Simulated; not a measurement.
Charge is removed step by step from the 3d5/2 level of Pa68+, starting from [Ar] 3d(3/2: 4, 5/2: 1). Method: Dirac Kohn-Sham, BLYP, spin-unpolarised, spherical densities, finite nucleus; Fermi nuclear charge, rms radius 5.6995 fm; computed with a radial shooting solver on a logarithmic mesh with Libxc functionals.

| removed (e) | E - E(0) (eV) | eigenvalue (eV) | E minus straight line (eV) |
|---|---|---|---|
| 0 | 0.000 | -7954.2 | 0.000 |
| 0.125 | 995.63 | -7976.0 | -9.558 |
| 0.25 | 1994.0 | -7997.8 | -16.391 |
| 0.375 | 2995.1 | -8019.6 | -20.495 |
| 0.5 | 3998.9 | -8041.5 | -21.869 |
| 0.625 | 5005.5 | -8063.4 | -20.509 |
| 0.75 | 6014.7 | -8085.3 | -16.412 |
| 0.875 | 7026.8 | -8107.2 | -9.577 |
| 1 | 8041.5 | -8129.1 | 0.000 |

Removing the whole electron costs 8041.5 eV by Delta-SCF, against 7954.2 eV from minus the eigenvalue at the starting occupation. Slater's transition state (half an electron removed) gives 8041.5 eV. Integrating minus the eigenvalue over the occupation (Janak's theorem) gives 8041.5 eV. The mean slope of the eigenvalue, de/dn, is 175 eV per electron. Ionisation energy of Pa68+ in the NIST Atomic Spectra Database: 8040 eV (theoretical).

Beside tabulated values, note that spin-unpolarised runs miss the spin-polarisation part of the exchange energy of open shells.

Time and hardware: 9 timed runs behind this took 0.07 s of wall time each, on one thread (processor not recorded).
